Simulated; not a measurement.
Species: Hs+. Configuration: [Rn] 5f14 6d5 7s2.

Method: Dirac Kohn-Sham, revPBE, spin-unpolarised, spherical densities, point nucleus; open shells fill j = l - 1/2 first; computed with a radial shooting solver on a logarithmic mesh with Libxc functionals.

Energy parts (eV):
| part | energy |
|---|---|
| total | -1169153.51 |
| kinetic | 1633191.91 |
| electron-nucleus | -3205155.49 |
| Hartree | 420642.87 |
| exchange-correlation | -17832.79 |

Orbitals (lengths in bohr, moments of r in powers of bohr; <r^-3> diverges for s and p1/2; r(90%) holds 90 % of the orbital's charge):
| orbital | occ. | eigenvalue (eV) | <r^2> | <r^-3> | <r^4> | r(90%) | small-component weight |
|---|---|---|---|---|---|---|---|
| 1s1/2 | 2 | -174509.6 | 0.0001581 | - | 7.714e-08 | 0.0198 | 1.90e-01 |
| 2s1/2 | 2 | -34841.36 | 0.002267 | - | 9.519e-06 | 0.0692 | 4.64e-02 |
| 2p1/2 | 2 | -33710.21 | 0.001494 | - | 5.139e-06 | 0.0589 | 4.65e-02 |
| 2p3/2 | 4 | -24843.53 | 0.002648 | 64330 | 0.00001386 | 0.0759 | 3.59e-02 |
| 3s1/2 | 2 | -9233.343 | 0.01492 | - | 0.0003421 | 0.169 | 1.62e-02 |
| 3p1/2 | 2 | -8731.002 | 0.01317 | - | 0.0002817 | 0.161 | 1.61e-02 |
| 3p3/2 | 4 | -6603.958 | 0.01917 | 17170 | 0.0005764 | 0.193 | 1.30e-02 |
| 3d3/2 | 4 | -5884.275 | 0.01409 | 3103 | 0.0003497 | 0.171 | 1.29e-02 |
| 3d5/2 | 6 | -5506.197 | 0.01562 | 2132 | 0.0004210 | 0.179 | 1.22e-02 |
| 4s1/2 | 2 | -2582.221 | 0.06738 | - | 0.006497 | 0.350 | 6.23e-03 |
| 4p1/2 | 2 | -2348.188 | 0.06600 | - | 0.006379 | 0.349 | 6.11e-03 |
| 4p3/2 | 4 | -1751.270 | 0.09055 | 4943 | 0.01186 | 0.407 | 4.91e-03 |
| 4d3/2 | 4 | -1405.260 | 0.08660 | 867.3 | 0.01141 | 0.405 | 4.68e-03 |
| 4d5/2 | 6 | -1305.700 | 0.09370 | 575.4 | 0.01330 | 0.420 | 4.43e-03 |
| 4f5/2 | 6 | -850.5755 | 0.08152 | 154.5 | 0.01129 | 0.405 | 4.08e-03 |
| 4f7/2 | 8 | -821.7543 | 0.08468 | 140.9 | 0.01213 | 0.412 | 3.97e-03 |
| 5s1/2 | 2 | -646.4088 | 0.2653 | - | 0.09790 | 0.686 | 2.29e-03 |
| 5p1/2 | 2 | -546.0907 | 0.2788 | - | 0.1097 | 0.707 | 2.17e-03 |
| 5p3/2 | 4 | -380.8141 | 0.3810 | 1360 | 0.2051 | 0.826 | 1.69e-03 |
| 5d3/2 | 4 | -239.8638 | 0.4398 | 211.8 | 0.2856 | 0.899 | 1.46e-03 |
| 5d5/2 | 6 | -216.1388 | 0.4779 | 137.4 | 0.3379 | 0.938 | 1.36e-03 |
| 6s1/2 | 2 | -113.6745 | 1.172 | - | 1.945 | 1.45 | 6.28e-04 |
| 6p1/2 | 2 | -80.3456 | 1.387 | - | 2.800 | 1.59 | 5.31e-04 |
| 5f5/2 | 6 | -53.7062 | 0.7406 | 25.01 | 0.9716 | 1.21 | 9.11e-04 |
| 6p3/2 | 4 | -49.7308 | 2.084 | 232.5 | 6.441 | 1.96 | 3.55e-04 |
| 5f7/2 | 8 | -49.2246 | 0.7809 | 22.28 | 1.090 | 1.25 | 8.71e-04 |
| 7s1/2 | 2 | -15.4503 | 7.665 | - | 88.42 | 3.78 | 9.36e-05 |
| 6d3/2 | 4 | -14.8587 | 4.181 | 19.59 | 30.42 | 2.88 | 1.78e-04 |
| 6d5/2 | 1 | -12.7745 | 4.856 | 11.64 | 41.64 | 3.12 | 1.53e-04 |

The highest occupied level is 6d5/2 at -12.775 eV. For comparison, the ionisation energy in NIST's Atomic Spectra Database is 18.2 eV (semi-empirical). In exact Kohn-Sham theory the highest level is minus the ionisation energy, but local and semilocal functionals leave it too shallow, through self-interaction and a potential that decays too fast; potentials with the right tail come closer. The density falls to 0.001 e/bohr^3 at r = 4.30 bohr.

Beside tabulated values, note that spin-unpolarised runs miss the spin-polarisation part of the exchange energy of open shells.

The calculation behind this took 0.23 s on one thread (processor not recorded).
